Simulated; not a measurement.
Reaction (redistribution): `[NH2][Zr]([F])([F])[F]` + `[CH3][Zn][CH2]O` → `[CH3][Zr]([NH2])([F])[F]` + `O[CH2][Zn][F]`

Gas-phase electronic energies from the program, PBE0-D4/def2-TZVP geometries. CCSD(T)/CBS is the MP2 limit (def2-TZVPP, def2-QZVPP) plus CCSD(T) − MP2 in def2-TZVPP, frozen cores. Functionals use def2-TZVPP. def2 core potentials past Kr. For Zr outer-core shells are correlated without core-valence functions, which leaves a few kJ/mol of doubt a bond. Scalar relativity is left out up to krypton. One conformer a species, not always the lowest.

```tsv
level	ΔE (eV)
ωB97X-V	1.23
r2SCAN	1.20
CCSD/def2-TZVPP	1.18
MP2/CBS(def2)	1.18
```

(1) What does CCSD(T)/CBS give? (Estimate.)

Largest T1 diagnostic among the species: 0.017.

Results:

(1) The program gave: +1.13 eV. The listed levels differ from it by 0.10, 0.07, 0.05, 0.05 eV.

In def2-TZVPP, CCSD(T) changes the Hartree–Fock value by +0.07 eV (the triples alone add +0.02 eV) and MP2 by +0.11 eV.

Wall times of runs on species here (7 to 10 atoms): PBE0-D4/def2-TZVPP single point (4 runs), 1.5 to 3.2 s each; CCSD(T)/def2-TZVPP single point (2 runs), 2.2 to 6 min each. They ran on 4 threads of Arm Neoverse V1 or Arm Neoverse V2. The hosts were shared with other jobs. The program was a development build.
